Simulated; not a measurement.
Results of a calculation; reference values are marked as such.
The indium ion In2+, configuration [Kr] 4d10 5s1 (the NIST ground configuration).

Code: a radial shooting solver on a logarithmic mesh with Libxc functionals. Model: Dirac Kohn-Sham, BLYP, spin-unpolarised, spherical densities, finite nucleus; Fermi nuclear charge, rms radius 4.6156 fm.

Energy parts (eV):
total: -160078.598
kinetic: 168204.783
electron-nucleus: -387603.125
Hartree: 63675.873
exchange-correlation: -4356.129

Orbitals (lengths in bohr, moments of r in powers of bohr; <r^-3> diverges for s and p1/2):
[
 {"orbital": "1s1/2", "occ.": "2", "eigenvalue (eV)": "-27757.78", "<r^-3>": "-"},
 {"orbital": "2s1/2", "occ.": "2", "eigenvalue (eV)": "-4170.312", "<r^-3>": "-"},
 {"orbital": "2p1/2", "occ.": "2", "eigenvalue (eV)": "-3890.767", "<r^-3>": "-"},
 {"orbital": "2p3/2", "occ.": "4", "eigenvalue (eV)": "-3679.780", "<r^-3>": "4021"},
 {"orbital": "3s1/2", "occ.": "2", "eigenvalue (eV)": "-805.6859", "<r^-3>": "-"},
 {"orbital": "3p1/2", "occ.": "2", "eigenvalue (eV)": "-692.8386", "<r^-3>": "-"},
 {"orbital": "3p3/2", "occ.": "4", "eigenvalue (eV)": "-654.7387", "<r^-3>": "739.5"},
 {"orbital": "3d3/2", "occ.": "4", "eigenvalue (eV)": "-454.9782", "<r^-3>": "115.4"},
 {"orbital": "3d5/2", "occ.": "6", "eigenvalue (eV)": "-447.1710", "<r^-3>": "108.0"},
 {"orbital": "4s1/2", "occ.": "2", "eigenvalue (eV)": "-137.4484", "<r^-3>": "-"},
 {"orbital": "4p1/2", "occ.": "2", "eigenvalue (eV)": "-100.5736", "<r^-3>": "-"},
 {"orbital": "4p3/2", "occ.": "4", "eigenvalue (eV)": "-93.8917", "<r^-3>": "129.6"},
 {"orbital": "4d3/2", "occ.": "4", "eigenvalue (eV)": "-36.8868", "<r^-3>": "13.29"},
 {"orbital": "4d5/2", "occ.": "6", "eigenvalue (eV)": "-36.0119", "<r^-3>": "12.28"},
 {"orbital": "5s1/2", "occ.": "1", "eigenvalue (eV)": "-23.8153", "<r^-3>": "-"}
]

The highest occupied level is 5s1/2 at -23.815 eV. The density falls to 0.001 e/bohr^3 at r = 3.57 bohr. For comparison, the ionisation energy in NIST's Atomic Spectra Database is 28.044 eV (measured). In exact Kohn-Sham theory the highest level is minus the ionisation energy, but local and semilocal functionals leave it too shallow, through self-interaction and a potential that decays too fast; potentials with the right tail come closer.

Beside tabulated values, note that spin-unpolarised runs miss the spin-polarisation part of the exchange energy of open shells.

Cost: the run behind this took 0.12 s (wall time) on one thread (processor not recorded).
